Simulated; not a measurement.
**Reading a saddle point**

A first-order saddle point of AlNH₆O₃, singlet, PBE0-D4/def2-TZVP, with one imaginary mode of 747i cm⁻¹:

```xyz
11
angstrom
Al 0.0137 -0.3624 0.3026
O 1.0248 -0.0118 -1.2671
O 0.9398 -0.5664 1.7171
O -1.1605 -1.4817 -0.2438
H 0.4603 0.9454 -1.0638
N -0.3942 1.4522 -0.0066
H 0.7442 -0.4520 -2.0739
H 1.3888 -1.3747 1.9510
H -1.6713 -2.0315 0.3455
H -1.3357 1.7175 -0.2586
H -0.0098 2.1654 0.5975
```

Computed with an electronic-structure code (basis: def2-TZVPP and def2-QZVPP); correlated methods freeze the cores. Extrapolation: Hartree–Fock as exp(−7.88 √X), correlation as X^−2.97.

Q: Which contacts change along the imaginary mode, and what lies on either side? (Judge from chemistry; the calculation decides.)

A: By the calculation: The step is AlH₃O₃ ([OH][Al]([OH])[OH]) + NH₃ → AlNH₄O₂ ([NH2][Al]([OH])[OH]) + H₂O (still joined by a long Al–O bond), with the molecules in contact on both sides. Shortening one way: Al1–N6, O2–H5; lengthening the same way: Al1–O2, H5–N6.
```json
{"pair": "Al1–N6", "one side (Å)": "2.01", "saddle (Å)": "1.89", "other side (Å)": "1.81"}
{"pair": "O2–H5", "one side (Å)": "2.75", "saddle (Å)": "1.13", "other side (Å)": "0.97"}
{"pair": "Al1–O2", "one side (Å)": "1.72", "saddle (Å)": "1.90", "other side (Å)": "1.98"}
{"pair": "H5–N6", "one side (Å)": "1.01", "saddle (Å)": "1.45", "other side (Å)": "2.30"}
```

Q: Which side is lower, and how far does the saddle lie above each? (Judge from chemistry; the value comes from the calculation.)

A: By the calculation: The side with Al1–O2, H5–N6 short is lower by 21.73 kcal/mol; the saddle lies 26.79 kcal/mol above it and 5.06 kcal/mol above the other (CCSD(T) at an estimated basis limit (MP2 extrapolated from triple and quadruple zeta, plus CCSD(T) − MP2 in triple zeta); electronic energies).

The T1 diagnostic stays at or below 0.012.

Labels in which every atom is bracketed show which atoms are joined, not bond orders.

For scale, one of the runs: CCSD(T)/def2-TZVPP, 250 basis functions, launched by `dft run in.yaml --threads 8 --pin off --events-out ev --progress --plain --max-ram 19148MiB`. Hardware: 8 CPU threads of an Arm Neoverse V2, shared host. Wall time 93 s; peak host memory 5.6 GiB.
